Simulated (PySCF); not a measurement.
F2H5NSSi2, SMILES N[SiH2]S[SiH](F)F. Heavy atoms are numbered as in [SiH:1]([F:2])([F:3])[S:4][SiH2:5][NH2:6]. Hydrogens are named by the atom that carries them.

Coordinates come from a ωB97X-D3(BJ)/def2-SVP optimisation. The structure was generated by enumeration, and PubChem lists no compound with its InChIKey, so it may never have been made. Other conformers were not sampled.

Level of theory: PBE/def2-TZVP (PySCF).

ESP charges are fitted to the potential on shells at 1.4 to 2.0 van der Waals radii. Atomic charges (e), one atom of each kind:

| atom | Mulliken | Löwdin | ESP fit | meta-Löwdin | IAO |
|---|---|---|---|---|---|
| Si1 (SiH) | 0.64 | -0.27 | 0.47 | 1.18 | 1.31 |
| F2 | -0.27 | 0.02 | -0.22 | -0.48 | -0.51 |
| S4 | -0.29 | 0.31 | -0.28 | -0.41 | -0.46 |
| Si5 (SiH2) | 0.33 | -0.06 | 0.56 | 0.67 | 0.81 |
| N6 (NH2) | -0.57 | -0.25 | -0.97 | -0.70 | -0.83 |
| H on Si1 | -0.03 | -0.04 | -0.01 | -0.10 | -0.14 |
| H on Si5 | -0.01 | -0.03 | -0.08 | -0.08 | -0.11 |
| H on N6 | 0.24 | 0.16 | 0.39 | 0.24 | 0.28 |

Computed Mayer and Wiberg (Löwdin basis) orders of the bonds:
```tsv
bond	Mayer	Wiberg
Si1–F2	1.16	1.75
Si1–F3	1.12	1.71
Si1–S4	1.23	1.66
S4–Si5	1.00	1.40
Si5–N6	1.21	1.61
```
